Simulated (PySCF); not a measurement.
Trend along the sixth-period p block: MSi cations

PBE0 with double-zeta basis sets in PySCF, for the lowest determinant that a PBE0 search found; no spin–orbit coupling. De refers to high-spin ground-configuration atoms (the charge goes to the atom of lower measured ionisation energy or higher electron affinity, which is not always the lowest computed limit). A positive dipole points towards Si; it is taken about the centre of mass and depends on that origin.

```json
{"M": "Tl", "basis": "def2-SVP", "charged atom": "Tl+", "state (unpaired electrons)": "triplet (σ ↑, π ↑)", "Re (Å)": "3.215", "ωe (cm⁻¹)": "115", "De (eV)": "n/a", "μ (D)": "2.67"}
{"M": "Pb", "basis": "def2-SVP", "charged atom": "Pb+", "state (unpaired electrons)": "quartet (σ ↑, π ↑↑)", "Re (Å)": "2.624", "ωe (cm⁻¹)": "286", "De (eV)": "n/a", "μ (D)": "2.08"}
{"M": "Bi", "basis": "def2-SVP", "charged atom": "Bi+", "state (unpaired electrons)": "triplet (π ↑↑)", "Re (Å)": "2.612", "ωe (cm⁻¹)": "326", "De (eV)": "n/a", "μ (D)": "3.56"}
{"M": "At", "basis": "cc-pV(D+d)Z/cc-pVDZ-PP", "charged atom": "Si+", "state (unpaired electrons)": "singlet (closed shell)", "Re (Å)": "2.414", "ωe (cm⁻¹)": "419", "De (eV)": "n/a", "μ (D)": "5.14"}
```

The shortest bond is that of SiAt⁺ (2.414 Å), the longest that of TlSi⁺ (3.215 Å).

The rows differ in basis set, which adds steps of its own.

De is n/a where a free atom or ion gave no sound limit at this level.

The state changes along the series, so neighbouring rows are not always alike in their bonding.

Spin–orbit coupling is left out, which matters for elements this heavy, above all for dissociation energies. States were picked by a PBE0 search and need not be the measured ground states.
